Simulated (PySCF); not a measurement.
Related systems: diamondoid

All values: TDA PBE0/def2-SVP, gas phase, PySCF SCF with an in-house response code, fitting set def2-universal-JFIT up to Ne and JKFIT beyond, grid level 1 (kernel 0), vertical, one conformer each, geometries GFN2-xTB; core orbitals frozen in the response, virtual orbitals above 1.5 Eh left out. The lowest 6 singlets were sought, and the brightest is taken among them. The runs took 1 to 2 CPU minutes each on shared server CPUs.

Some members have dark charge-transfer states, which this functional places too low. Without diffuse functions Rydberg states are missing, so unbound LUMOs, wide gaps and states within about 2 eV of the ionisation energy come out too high, and electron affinities are rough. Spin-orbit coupling is left out, which matters for the heavier atoms here.

```
                                                                               system  formula  HOMO-LUMO gap / eV  S1 / eV  LUMO / eV  f(S1)  T1 (TDA) / eV
     C1B2[C@H]3C[C@H]4C[C@@H]2[C@H]2[C@@H]5C[C@H]6C[C@@H]([C@H]15)[C@@H]3[C@@]2(C6)C4  C17H23B                6.72     5.19      -0.38  0.001           4.70
I[C@@]12C[C@@H]3[C@H]4C[C@@H]5[C@H]6C[C@H]7C[C@@H]5[C@@H]3[C@@](C7)(C1)[C@H]6[C@H]4C2  C18H23I                6.21     4.84      -0.64  0.001           4.17
      C1[C@H]2C[C@H]3[C@@H]4C[C@H]5[C@@H]6C[C@@H]7CP5[C@H]3[C@](C7)(C2)[C@@H]6[C@H]14  C17H23P                7.37     6.46       1.23  0.016           5.50
 C[C@@]12C[C@@H]3[C@H]4C[C@@H]5[C@H]6C[C@@]7(C)C[C@@H]5[C@@H]3C(C1)(C7)[C@H]6[C@H]4C2   C20H28                8.51     7.54       1.36  0.020           7.39
```

Hardware for the timed runs behind this: one thread of Arm Neoverse V1. The hosts were shared with other jobs.
